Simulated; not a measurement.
Stretching the Br1–H2 bond in HBr (multiplicity 1 held). Energies count from the point at 1.425 Å.


```tsv
level	energy at R = 5.699 Å (kJ/mol)	minus FCI/cc-pVDZ	cost
U-HF/cc-pVDZ	269.1	-93.9	-
R-MP2/cc-pVDZ	281.8	-81.2	-
R-SCS-MP2/cc-pVDZ	176.3	-186.7	-
U-SCS-MP2/cc-pVDZ	357.3	-5.7	-
R-CCSD/cc-pVDZ	406.1	43.1	-
R-CCSD(T)/cc-pVDZ	321.6	-41.4	×1
U-CCSD(T)/cc-pVDZ	362.4	-0.6	-
R-CCSDT/cc-pVDZ	363.4	0.4	-
R-CCSDT(Q)/cc-pVDZ	361.7	-1.3	×3
SC-NEVPT2 on CASSCF(8,5)/cc-pVDZ	360.3	-2.7	-
FIC-NEVPT4(SD) on CASSCF(8,5)/cc-pVDZ	362.2	-0.8	-
FIC-MRCISD on CASSCF(8,5)/cc-pVDZ	359.6	-3.4	-
FIC-MRCISD+Q on CASSCF(8,5)/cc-pVDZ	362.0	-1.0	-
FCI/cc-pVDZ	363.0	0.0	-
```

 Full CI is exact for the correlated electrons in its own basis alone.

The rows run from 176.3 (R-SCS-MP2/cc-pVDZ) to 406.1 kJ/mol (R-CCSD/cc-pVDZ). In cc-pVDZ the value moves R-MP2 281.8, R-CCSD 406.1, R-CCSD(T) 321.6, a shift of 39.9 from R-MP2 to R-CCSD(T). With the bond this far stretched, R-CCSD ends too high and R-CCSD(T), like R-MP2, too low: this is a failure of these methods on a closed-shell reference, not the bond's true energy, which in this basis is the full CI value of 363.0 kJ/mol.

R- and RO- levels are restricted; in cc, def2 and unpolarised 6-31G sets they are followed outwards from rest. Unrestricted levels (U-) break spin symmetry where that is lower. Active spaces are followed from rest. Full CI gives the lowest state of the spin. Curves can end on different states.

Cores are frozen in the correlated methods. Filled d and f shells under p-block atoms count as core.

Doubts at one or more of the structures used: a spin-contaminated determinant (U-HF/cc-pVDZ, U-SCS-MP2/cc-pVDZ, U-CCSD(T)/cc-pVDZ); a restricted determinant that unrestricted orbitals would lower (R-MP2/cc-pVDZ, R-SCS-MP2/cc-pVDZ, R-CCSD/cc-pVDZ, R-CCSD(T)/cc-pVDZ, R-CCSDT/cc-pVDZ, R-CCSDT(Q)/cc-pVDZ); other coupled-cluster roots lie near (R-CCSD/cc-pVDZ, R-CCSD(T)/cc-pVDZ, R-CCSDT/cc-pVDZ, R-CCSDT(Q)/cc-pVDZ); T1 above 0.05 (R-CCSD/cc-pVDZ, R-CCSD(T)/cc-pVDZ, R-CCSDT/cc-pVDZ, R-CCSDT(Q)/cc-pVDZ).

Run with Gaussian orbitals. Values without a source in brackets are computed.

Costs are rough ratios of core time to R-CCSD(T)/cc-pVDZ (about 2.2 s over the structures, on one shared machine); a dash marks a level with no comparable run of its own.
